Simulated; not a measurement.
An input meant for `CCCCCCCCP(=O)(O)O` (charge 0, singlet).

```yaml
crystal:
  periodic: [false, false, false]
  atoms:
    - {symbol: C, position_ang: [7.209432, 0.645485, 3.068448]}
    - {symbol: C, position_ang: [7.200403, -0.709553, 0.512471]}
    - {symbol: C, position_ang: [5.326896, 0.372548, -1.420815]}
    - {symbol: C, position_ang: [2.535965, 0.131090, -0.685779]}
    - {symbol: C, position_ang: [0.729824, 1.099514, -2.733091]}
    - {symbol: C, position_ang: [-2.075913, 1.053375, -2.006903]}
    - {symbol: C, position_ang: [-3.125149, -1.608209, -1.548197]}
    - {symbol: C, position_ang: [-5.994291, -1.744974, -1.132041]}
    - {symbol: P, position_ang: [-7.249824, -0.315445, 1.721401]}
    - {symbol: O, position_ang: [-9.904516, -0.954486, 2.500161]}
    - {symbol: O, position_ang: [-5.089289, -1.108574, 3.822583]}
    - {symbol: O, position_ang: [-6.824396, 2.736158, 1.245107]}
    - {symbol: H, position_ang: [5.363308, 0.489357, 4.049130]}
    - {symbol: H, position_ang: [7.623564, 2.690717, 2.841573]}
    - {symbol: H, position_ang: [8.661381, -0.150910, 4.352562]}
    - {symbol: H, position_ang: [6.783773, -2.751608, 0.802056]}
    - {symbol: H, position_ang: [9.132099, -0.639145, -0.310279]}
    - {symbol: H, position_ang: [5.621729, -0.589074, -3.267670]}
    - {symbol: H, position_ang: [5.777070, 2.401004, -1.764411]}
    - {symbol: H, position_ang: [2.120657, -1.885022, -0.252985]}
    - {symbol: H, position_ang: [2.162395, 1.180252, 1.097848]}
    - {symbol: H, position_ang: [1.265490, 3.071945, -3.224752]}
    - {symbol: H, position_ang: [1.018422, -0.017497, -4.495127]}
    - {symbol: H, position_ang: [-2.377282, 2.237152, -0.299324]}
    - {symbol: H, position_ang: [-3.197096, 1.972471, -3.528730]}
    - {symbol: H, position_ang: [-2.175218, -2.487964, 0.101292]}
    - {symbol: H, position_ang: [-2.665617, -2.819440, -3.204378]}
    - {symbol: H, position_ang: [-6.635745, -3.738998, -1.012639]}
    - {symbol: H, position_ang: [-7.052227, -0.870517, -2.721568]}
    - {symbol: H, position_ang: [-5.922967, -1.309836, 5.459384]}
    - {symbol: H, position_ang: [-8.242913, 3.620164, 2.034709]}
basis:
  gaussian: {orbitals: 6-31G}
hamiltonian: {xc: {name: B2GP-PLYP}, pseudopotentials: {relativity: none}}
scf: {omitted_lower_state_checks: [starts]}
output: {forces: true}
```

```sh
$ dft run in.yaml --threads 4 --pin off --events-out ev --progress --plain --max-ram 6963MiB
```

Output, abridged:

```
Functional definition: B2GP-PLYP
  name "B2GP-PLYP"
  cite "Karton, Tarnopolsky, Lamère, Schatz & Martin, J. Phys. Chem. A 112, 12868 (2008) doi:10.1021/jp801805p"
  cite "Becke, Phys. Rev. A 38, 3098 (1988) doi:10.1103/PhysRevA.38.3098"
  cite "Lee, Yang & Parr, Phys. Rev. B 37, 785 (1988) doi:10.1103/PhysRevB.37.785"
  parameter a = 0.65
  parameter c = 0.36
  exchange = (1 - a)*b88_x + a*exact_x
  correlation = (1 - c)*lyp_c + c*(mp2_os + mp2_ss)
these checks for a lower state are left out or cut short: starts
1990 factors; integrals over basis functions are off by at most 3.0e-4 eV
mean field evaluation 1: about -23790.2680 eV, gradient 1.3e2 eV
mean field evaluation 2: about -23790.2618 eV, gradient 1.3e2 eV
mean field evaluation 4: about -23337.3931 eV, gradient 1.5e2 eV
mean field evaluation 8: about -23795.2146 eV, gradient 1.2e2 eV
mean field evaluation 16: about -23855.9123 eV, gradient 2.5e1 eV
mean field evaluation 32: about -23859.0589 eV, gradient 4.7e-2 eV
mean field -23859.05912359 eV, -876.8042505408 hartree, gradient 8.0e-6 eV, S^2 0.000000; 0 other end points of the search recorded, 0 dependent functions left out; unrestricted orbitals would lower it
16 core orbitals not correlated: weight in the atoms' cores, before any rotation towards them, 1.000 or more for the frozen orbitals, at most 0.000 for the correlated occupied ones
reference -23859.05958461 eV, -876.8042674830 hartree; 37, 37 occupied and 97, 97 virtual orbitals, 1990 factors
second order -72.46446839 eV of doubles, -0.00000000 eV of singles
the calculation of the forces begins
Total energy: -23885.14679323 eV, -877.7629547172 hartree
Atom 0 at     7.209432     0.645485     3.068448 Å, force    -0.411184     1.226659     2.318978 eV/Å
Atom 1 at     7.200403    -0.709553     0.512471 Å, force     1.579503    -2.268432    -1.147012 eV/Å
Atom 2 at     5.326896     0.372548    -1.420815 Å, force     0.141831     1.344575    -2.449298 eV/Å
Atom 3 at     2.535965     0.131090    -0.685779 Å, force    -0.942335    -0.992258     2.310068 eV/Å
Atom 4 at     0.729824     1.099514    -2.733091 Å, force     1.132868     0.828626    -2.378429 eV/Å
Atom 5 at    -2.075913     1.053375    -2.006903 Å, force    -1.737346     2.026847     0.330427 eV/Å
Atom 6 at    -3.125149    -1.608209    -1.548197 Å, force     1.856091    -1.947728     0.054163 eV/Å
Atom 7 at    -5.994291    -1.744974    -1.132041 Å, force    -1.331135    -1.288202    -2.264160 eV/Å
Atom 8 at    -7.249824    -0.315445     1.721401 Å, force     0.307220    -5.389571     4.433969 eV/Å
Atom 9 at    -9.904516    -0.954486     2.500161 Å, force     2.815301     0.807035    -0.735267 eV/Å
Atom 10 at    -5.089289    -1.108574     3.822583 Å, force   -12.037949    -1.397756    13.567909 eV/Å
Atom 11 at    -6.824396     2.736158     1.245107 Å, force    -3.061841     5.241883     1.022933 eV/Å
Atom 12 at     5.363308     0.489357     4.049130 Å, force     3.175536     0.460708    -1.416104 eV/Å
Atom 13 at     7.623564     2.690717     2.841573 Å, force    -0.681819    -2.714769     0.494779 eV/Å
Atom 14 at     8.661381    -0.150910     4.352562 Å, force    -1.769729     1.002769    -1.314365 eV/Å
Atom 15 at     6.783773    -2.751608     0.802056 Å, force     0.982493     2.757906    -0.342127 eV/Å
Atom 16 at     9.132099    -0.639145    -0.310279 Å, force    -2.582690    -0.474201     1.291602 eV/Å
Atom 17 at     5.621729    -0.589074    -3.267670 Å, force    -0.186106     1.497938     2.373599 eV/Å
Atom 18 at     5.777070     2.401004    -1.764411 Å, force    -0.485430    -2.805239     0.228805 eV/Å
Atom 19 at     2.120657    -1.885022    -0.252985 Å, force     0.551443     2.794242    -0.366624 eV/Å
Atom 20 at     2.162395     1.180252     1.097848 Å, force     0.489910    -1.634771    -2.333652 eV/Å
Atom 21 at     1.265490     3.071945    -3.224752 Å, force    -0.686219    -2.715979     0.429563 eV/Å
Atom 22 at     1.018422    -0.017497    -4.495127 Å, force    -0.289607     1.692975     2.279533 eV/Å
Atom 23 at    -2.377282     2.237152    -0.299324 Å, force     0.265659    -1.465235    -2.413502 eV/Å
Atom 24 at    -3.197096     1.972471    -3.528730 Å, force     1.443217    -1.037905     2.178904 eV/Å
Atom 25 at    -2.175218    -2.487964     0.101292 Å, force    -1.259764     1.040377    -2.418000 eV/Å
Atom 26 at    -2.665617    -2.819440    -3.204378 Å, force    -0.561168     1.421842     2.368550 eV/Å
Atom 27 at    -6.635745    -3.738998    -1.012639 Å, force     0.533666     2.751841    -0.295803 eV/Å
Atom 28 at    -7.052227    -0.870517    -2.721568 Å, force     1.243010    -1.434072     2.148196 eV/Å
Atom 29 at    -5.922967    -1.309836     5.459384 Å, force     8.621867     1.909296   -16.133810 eV/Å
Atom 30 at    -8.242913     3.620164     2.034709 Å, force     2.884704    -1.239403    -1.823824 eV/Å
Dipole moment:    -8.140669     1.696048     2.705337 e Å
Checks for a lower state left out: starts
```

In this input the coordinates are in bohr but typed as ångström. The calculation finished and met its thresholds. The result belongs to that input, not to the species as meant.

Correlated methods freeze 16 core orbitals. The restricted singlet is unstable: a solution with broken spin symmetry lies lower.

Timing: the calculation behind this (31 atoms in its input) needed 34 s on 4 threads of Arm Neoverse V2. The host was shared, so the time is rough. The program was a development build.
